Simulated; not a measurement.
The numbers below are computed, except where a source is named.
Species: Ac+. Configuration: [Rn] 7s1.5 7p0.5 (fractional occupations, a model configuration). Level of theory: scalar-relativistic Kohn-Sham, PW91, spin-polarised, spherical densities, finite nucleus; open shells are filled with parallel spins first (spin-orbit coupling, left out, can overturn this in heavy ions); Fermi nuclear charge, rms radius 5.6697 fm (a radial shooting solver on a logarithmic mesh with Libxc functionals).

Local quantities along the radius. ELF = 1/(1 + alpha^2) is the electron localisation function; alpha = (tau - tau_W)/tau_unif compares the Pauli kinetic energy density with that of the uniform gas (summed over spins); 4 pi r^2 rho is in e/bohr; s = |grad rho|/(2 (3 pi^2)^(1/3) rho^(4/3)) is the reduced gradient; -r V(r) is the screened charge that the Kohn-Sham potential of spin up presents (atomic units). tau is taken from the large components.

| r (bohr) | ELF | alpha | 4 pi r^2 rho | s | -r V(r) |
|---|---|---|---|---|---|
| 0.0007831 | 1.000 | 0.01978 | 13.29 | 1.051 | 88.58 |
| 0.001078 | 1.000 | 0.02217 | 20.54 | 0.8941 | 88.39 |
| 0.001497 | 0.999 | 0.02596 | 31.41 | 0.7778 | 88.12 |
| 0.002078 | 0.999 | 0.03211 | 46.59 | 0.6992 | 87.76 |
| 0.002885 | 0.998 | 0.04265 | 66.30 | 0.6531 | 87.25 |
| 0.003973 | 0.996 | 0.06153 | 88.60 | 0.6366 | 86.59 |
| 0.005515 | 0.990 | 0.1008 | 110.6 | 0.6481 | 85.67 |
| 0.007656 | 0.965 | 0.1914 | 125.0 | 0.6865 | 84.45 |
| 0.01063 | 0.849 | 0.4209 | 125.8 | 0.7344 | 82.85 |
| 0.01464 | 0.537 | 0.9292 | 116.2 | 0.7145 | 80.82 |
| 0.02032 | 0.335 | 1.409 | 113.6 | 0.4998 | 78.15 |
| 0.0282 | 0.502 | 0.9963 | 137.1 | 0.2912 | 74.81 |
| 0.03884 | 0.728 | 0.6114 | 168.9 | 0.3273 | 70.78 |
| 0.05392 | 0.652 | 0.7307 | 164.1 | 0.4578 | 65.74 |
| 0.07485 | 0.358 | 1.339 | 137.2 | 0.3815 | 59.75 |
| 0.1039 | 0.555 | 0.8963 | 155.4 | 0.2054 | 52.97 |
| 0.1431 | 0.693 | 0.6654 | 155.9 | 0.3760 | 45.66 |
| 0.1986 | 0.321 | 1.455 | 103.3 | 0.3998 | 37.68 |
| 0.2757 | 0.579 | 0.8525 | 112.3 | 0.1620 | 29.76 |
| 0.3828 | 0.679 | 0.6873 | 96.99 | 0.4200 | 22.38 |
| 0.5271 | 0.327 | 1.436 | 46.64 | 0.5132 | 16.39 |
| 0.7318 | 0.601 | 0.8147 | 34.04 | 0.3527 | 11.62 |
| 1.016 | 0.521 | 0.9580 | 20.05 | 0.6010 | 7.871 |
| 1.41 | 0.406 | 1.210 | 9.903 | 0.5657 | 5.269 |
| 1.942 | 0.667 | 0.7060 | 5.639 | 0.7370 | 3.670 |
| 2.696 | 0.294 | 1.550 | 2.025 | 1.172 | 2.593 |
| 3.742 | 0.290 | 1.564 | 0.8304 | 1.018 | 2.082 |
| 5.154 | 0.638 | 0.7539 | 0.3727 | 1.694 | 1.803 |
| 7.154 | 0.198 | 2.012 | 0.07072 | 4.003 | 1.453 |
| 9.932 | 0.010 | 9.941 | 0.005035 | 12.54 | 1.485 |

On this mesh the ELF has minima near r = 0.020, 0.075, 0.20, 0.53, 1.2, 3.2 bohr, which separate the shells, and maxima near 0.046 (0.74), 0.14 (0.69), 0.32 (0.71), 0.86 (0.65), 1.9 (0.67), 5.2 (0.64).

Timing: the calculation behind this took 0.46 s of wall time on one thread (processor not recorded).
